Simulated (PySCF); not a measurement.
## Polarisability and C₆ of Rn(2+) (radon, charge +2)

[Xe] 4f14 5d10 6s2 6p4, high-spin 3P determinant. Calculation: PySCF 2.14, in ANO-RCC-VTZP; scalar relativity by spin-free X2C-1e. Coupled (time-dependent) response in atomic units; α is the mean over directions. The basis has no added diffuse functions, which lowers α and C₆.

```csv
method,mean α (bohr³),"α xx, yy, zz",C₆ (like pair),S(−4)
TPSS,14.04,"13.73, 14.65, 13.73",124.3,24.55
```

S(−4) is the Cauchy moment in α(ω) = α(0) + S(−4) ω² + …

Spin-orbit coupling is absent.

α(iu) at TPSS:

```tsv
u (hartree)	α(iu) (bohr³)
0	14.04
0.0500	13.98
0.100	13.80
0.200	13.13
0.300	12.16
0.500	9.930
0.750	7.470
1.00	5.700
1.50	3.630
2.00	2.554
3.00	1.501
5.00	0.7135
```

For an ion, C₆ is the dispersion term alone; charge-induced terms of lower order in 1/R come first.

The components differ because the open shell of this determinant is not spherical; for a pure term their mean is the scalar polarisability.

Spin-orbit coupling is strong in this species (close to jj coupling), so the high-spin LS determinant is a model state, not a physical level.
